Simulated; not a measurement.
Gas-phase electronic energies from the program, PBE0-D4/def2-TZVP geometries. CCSD(T)/CBS adds triple-zeta CCSD(T) − MP2 to the extrapolated MP2 energy (def2 sets, frozen cores). This one scheme is used for every species. DFT in def2-TZVPP. B3LYP here is the variant with VWN-RPA as its local correlation; programs differ in this. Each species was taken in one conformer, which may not be the lowest.

Reaction (formal exchange of groups at the Al–H bond): `C[S][AlH][F]` + `CC(C)(C)N` → `C[S][Al]([NH2])[F]` + `CC(C)C`

`C[S][AlH][F]`:

Cartesian coordinates in Å:
```
C -0.740 0.192 1.141
S 0.949 -0.416 0.817
Al 0.971 -0.264 -1.336
F 2.337 -0.714 -2.136
H -1.267 0.453 0.222
H -1.297 -0.587 1.658
H -0.678 1.075 1.775
H -0.275 0.260 -2.142
```

`CC(C)(C)N`:

```xyz
16

C     1.045    0.538   -0.950
C     0.078    0.017    0.106
C     0.073   -1.506    0.099
C    -1.330    0.540   -0.180
N     0.581    0.449    1.411
H     2.053    0.168   -0.756
H     1.076    1.632   -0.942
H     0.740    0.221   -1.950
H    -0.601   -1.895    0.868
H     1.075   -1.889    0.301
H    -0.264   -1.892   -0.866
H    -2.035    0.184    0.578
H    -1.694    0.211   -1.157
H    -1.345    1.634   -0.167
H    -0.042    0.129    2.145
H     0.591    1.462    1.461
```

`C[S][Al]([NH2])[F]`:

Cartesian coordinates in Å:
```
C 1.117 -0.206 -1.852
S -0.219 -1.039 -0.925
Al -0.367 0.227 0.821
N -1.530 -0.055 2.103
F 0.666 1.510 0.947
H 1.539 0.627 -1.293
H 1.899 -0.936 -2.053
H 0.712 0.161 -2.794
H -2.198 -0.807 2.118
H -1.618 0.517 2.927
```

`CC(C)C`:

```xyz
14

C     0.631   -0.351    1.257
C    -0.368    0.010    0.167
C    -0.379   -1.043   -0.932
C    -0.077    1.390   -0.404
H     0.623    0.385    2.065
H     0.411   -1.330    1.691
H     1.647   -0.388    0.851
H    -1.368    0.036    0.620
H     0.601   -1.106   -1.415
H    -1.115   -0.805   -1.705
H    -0.617   -2.033   -0.534
H    -0.808    1.668   -1.167
H     0.914    1.413   -0.869
H    -0.095    2.156    0.375
```

| level | ΔE (kcal/mol) |
| --- | --- |
| ωB97X-V | -34.1 |
| B3LYP | -36.7 |
| HF/def2-TZVPP | -37.2 |
| SCS-MP2/def2-QZVPP | -35.7 |

Question: What does CCSD(T)/CBS give? (An estimate is asked.)

Answer: the program gave: -35.0 kcal/mol. The listed levels differ from it by 0.9, -1.7, -2.2, -0.7 kcal/mol.

Largest T1 diagnostic among the species: 0.012.

In def2-TZVPP, CCSD(T) changes the Hartree–Fock value by +2.7 kcal/mol (the triples alone add +0.7 kcal/mol) and MP2 changes it by +1.8 kcal/mol. The D4 term adds +1.0 kcal/mol with B3LYP and +0.5 kcal/mol with PBE0; it sums over pairs of atoms, weighted by their polarisabilities, and B3LYP, whose exchange is more repulsive, gets the larger term.

CCSD(T)/CBS has its own doubt, a few kJ/mol and more with outer-core shells, so smaller differences from it don't rank the levels.

Wall-clock times of runs on species here (8 to 16 atoms): PBE0-D4/def2-TZVPP single point (4 runs), 1.4 to 6.5 s each on 2 to 4 threads; CCSD(T)/def2-QZVPP single point, 6.5 s on one NVIDIA H100 GPU, with 2 threads; wB97X-V/def2-TZVPP single point (4 runs), 3.3 to 13 s each on 2 to 4 threads; PBE0-D4/def2-TZVP relaxation (4 runs), 7 to 34 s each on 2 to 4 threads; CCSD(T)/def2-TZVPP single point (4 runs), 1.7 s to 10 min each on 2 to 4 threads, plus one NVIDIA H100 GPU for one of the runs; PBE0-D4/def2-TZVP vibrational analysis (3 runs), 76 s to 5.1 min each on 2 to 4 threads. They ran on Arm Neoverse V2 or Intel Xeon 6975P-C (where recorded). Some hosts and some GPUs were shared, and the program was a development build.
